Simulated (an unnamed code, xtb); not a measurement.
PBE against CAM-B3LYP for [Sn(O)H]+, multiplicity 1. Each level is taken at its own relaxed geometries (xtb for GFN-FF, GFN1-xTB; the unnamed code for the rest; where no basis is named, def2-TZVP with def2 ECPs; correlated levels with the program's default frozen cores; DFT functionals carry a dispersion term only where D3 is named).

The structure compared is the lowest at CAM-B3LYP among those that both levels reach and that pass the checks made (modes over 15 cm⁻¹, clear bonding, no singlet with degenerate open orbitals and, where defined, T1 under 0.022 for singlets or 0.03 for open shells and <S²> within 0.1 of the pure value). Its geometry at CAM-B3LYP:

```xyz
3

Sn    -0.0341     0.0000    -0.0015
O      1.7236     0.0000     0.0774
H     -1.6895     0.0000    -0.0759
```
Charge +1, spin multiplicity 1.

| quantity | GFN-FF | GFN1-xTB | PBE | CAM-B3LYP | MP2 |
|---|---|---|---|---|---|
| mean O–Sn bond (Å) | 1.828 | 1.748 | [?] | 1.759 | 1.766 |
| mean Sn–H bond (Å) | 1.791 | 1.706 | [?] | 1.657 | 1.650 |
| highest mode (cm⁻¹) | - | 1614 | [?] | 2050 | 2092 |
| harmonic zero-point energy (kcal/mol) | - | 4.21 | [?] | 5.57 | 5.71 |

Q: Estimate the withheld PBE values from the levels shown.

A: 
- mean O–Sn bond (Å), PBE: 1.786
- mean Sn–H bond (Å), PBE: 1.683
- highest mode (cm⁻¹), PBE: 1908
- harmonic zero-point energy (kcal/mol), PBE: 5.20

PBE − CAM-B3LYP: mean O–Sn bond (Å) +0.027; mean Sn–H bond (Å) +0.026; highest mode (cm⁻¹) -142; harmonic zero-point energy (kcal/mol) -0.37.

A dash: that level gave no like point that passes the checks, or, for GFN-FF, its modes and saddle points are not compared.

The ab initio and DFT runs are restricted. Only some starts were tried; other isomers or loose complexes may lie lower. Modes are matched by rank, not by symmetry. CCSD(T) was run as well and its T1 diagnostic is 0.037 or more at all its ends: a warning sign that the checks above can't see in DFT.

CAM-B3LYP is itself an approximate functional, so these are differences between two approximations. Differences are taken before rounding.
GFN-FF builds its bonding topology from the geometry at which each relaxation starts.
Bonds are judged by distance (1.2 times the sum of covalent radii, 1.32 for bridging hydrogen, 1.5 where pieces are held stiffly; atoms across a flat four-ring of two O, N, S or halogen bridges, and doubly bridged s-block atoms, are not joined).
